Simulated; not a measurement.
Ba, 56 electrons, occupied as [Kr] 4d10 5s1 5p6 6s2 5d1 (not the ground configuration).

All-electron calculation, scalar-relativistic Kohn-Sham, PW91, spin-polarised, spherical densities, finite nucleus; open shells are filled with parallel spins first (spin-orbit coupling, left out, can overturn this in heavy ions); Fermi nuclear charge, rms radius 4.8378 fm. Program: a radial shooting solver on a logarithmic mesh with Libxc functionals.

Energy parts (eV):
part                      energy
total                 -221367.96
kinetic                233667.98
electron-nucleus      -535388.87
Hartree                 85750.56
exchange-correlation    -5397.62

Orbitals (lengths in bohr, moments of r in powers of bohr; r(90%) holds 90 % of the orbital's charge):
| orbital | occ. | eigenvalue (eV) | <r^4> | r(90%) |
|---|---|---|---|---|
| 1s up | 1 | -37265.25 | 2.074e-06 | 0.0461 |
| 1s down | 1 | -37265.17 | 2.074e-06 | 0.0461 |
| 2s up | 1 | -5894.063 | 0.0003467 | 0.170 |
| 2s down | 1 | -5893.984 | 0.0003467 | 0.170 |
| 2p up | 3 | -5286.401 | 0.0002523 | 0.157 |
| 2p down | 3 | -5286.326 | 0.0002523 | 0.157 |
| 3s up | 1 | -1247.594 | 0.01438 | 0.429 |
| 3s down | 1 | -1247.505 | 0.01438 | 0.429 |
| 3p up | 3 | -1052.747 | 0.01504 | 0.435 |
| 3p down | 3 | -1052.654 | 0.01504 | 0.435 |
| 3d up | 5 | -769.5422 | 0.01272 | 0.417 |
| 3d down | 5 | -769.4473 | 0.01272 | 0.417 |
| 4s up | 1 | -248.2019 | 0.3824 | 0.968 |
| 4s down | 1 | -248.0002 | 0.3817 | 0.968 |
| 4p up | 3 | -185.3179 | 0.5079 | 1.04 |
| 4p down | 3 | -185.1028 | 0.5060 | 1.04 |
| 4d up | 5 | -93.9695 | 0.9042 | 1.20 |
| 4d down | 5 | -93.6755 | 0.8939 | 1.20 |
| 5s up | 1 | -36.9810 | 12.60 | 2.32 |
| 5s down | 0 | -35.7953 | 12.68 | 2.32 |
| 5p up | 3 | -21.5771 | 24.14 | 2.73 |
| 5p down | 3 | -20.4053 | 24.84 | 2.75 |
| 6s up | 1 | -3.8011 | 774.4 | 6.50 |
| 6s down | 1 | -3.4312 | 889.8 | 6.73 |
| 5d up | 1 | -3.4279 | 233.1 | 4.78 |
| 5d down | 0 | -2.6518 | 317.2 | 5.15 |
| 6p up | 0 | -1.4607 | 2731 | 9.01 |
| 6p down | 0 | -1.2647 | 3360 | 9.50 |

The highest occupied level is 5d up at -3.428 eV. The configuration is held as typed, so some empty levels lie below it. Summed over all electrons, <r^2> = 97.75 bohr^2, which gives a Langevin (diamagnetic) susceptibility term of -77.4 x 10^-6 cm^3/mol. Spin moment in Bohr magnetons: 2. The spin density at the nucleus is 138.4 e/bohr^3 (1s 0.5, 2s 0.1, 3s 0.0, 4s 0.1, 5s 136.3, 6s 1.3). The electron density at the nucleus is 3.343e+05 e/bohr^3 (large components only).

Cost: the calculation behind this needed 0.48 s on one thread (processor not recorded).
